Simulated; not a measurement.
`BB1OC1F` + H₂ → `BB1CO1` + H–F  (hydrogenolysis of a C–F bond)

Computed with an electronic-structure code on PBE0-D4/def2-TZVP structures; ΔE is electronic, products minus reactants. CCSD(T)/CBS adds triple-zeta CCSD(T) − MP2 to the extrapolated MP2 energy (def2 sets, frozen cores). This one scheme is used for every species. DFT in def2-TZVPP. B3LYP here is the variant with VWN-RPA as its local correlation; programs differ in this. HSE06 is defined as in plane-wave codes.

```csv
level,ΔE (eV)
B3LYP,-0.78
HSE06,-0.81
BHLYP,-0.83
CAM-B3LYP,-0.76
```

Question: What does CCSD(T)/CBS give? (Estimate.)

Answer: The calculation gave: -0.90 eV. The listed levels differ from it by 0.12, 0.09, 0.07, 0.14 eV.

Largest T1 diagnostic among the species: 0.016.

At CCSD(T), def2-SVP lies +0.19 eV from the extrapolated value and def2-TZVPP +0.04 eV. From BLYP to BHLYP (50 % exact exchange), in def2-TZVPP and without D4, ΔE moves by −0.12 eV.

CCSD(T)/CBS has its own doubt, a few kJ/mol and more with outer-core shells, so smaller differences from it don't rank the levels.

Wall-clock times of runs on species here (2 to 8 atoms): CCSD(T)/def2-SVP single point (4 runs), 0.1 to 4.1 s each; PBE0-D4/def2-TZVP vibrational analysis (4 runs), 0.15 s to 1.8 min each. They ran on 2 threads of Arm Neoverse V1 (where recorded). Some hosts were shared, and the program was a development build.
